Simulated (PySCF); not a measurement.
Bonds: Ga1-C2 2.263 Å, Ga1-Cl4 2.144 Å, Ga1-Cl5 2.141 Å, Ga1-Cl6 2.141 Å, C2-O3 1.121 Å.

Geometry: PBE0-D3(BJ)/def2-SVP; GIAO absolute shieldings from PySCF 2.14, gas phase, non-relativistic, averaged over equivalent atoms.

At PBE0/pcSseg-1 (pcSseg-2 on Ga) (169 basis functions, 34 s wall time on 1 thread of an Intel Xeon Platinum 8259CL, shared host):
| atoms | σ (ppm) |
| --- | --- |
| Ga1 | 1495.1 |
| C2 | 9.0 |
| O3 | -60.6 |
| Cl4/Cl5/Cl6 | 902.0 |

Problem. Estimate the result of repeating the calculation with B3LYP/pcSseg-1 (pcSseg-2 on Ga).

Solution. 
| atoms | σ at B3LYP/pcSseg-1 (pcSseg-2 on Ga) | change |
| --- | --- | --- |
| Ga1 | 1468.0 | -27.1 |
| C2 | 5.9 | -3.1 |
| O3 | -61.9 | -1.3 |
| Cl4/Cl5/Cl6 | 875.3 | -26.7 |

The largest change is at Ga1 (Ga bonded to C, 3 Cl). Cost: 169 basis functions, 22 s wall time on 1 thread of an Intel Xeon Platinum 8259CL, shared host.

Relativistic effects, spin–orbit coupling among them, are left out; they matter for Ga and for the light atoms bonded to it.
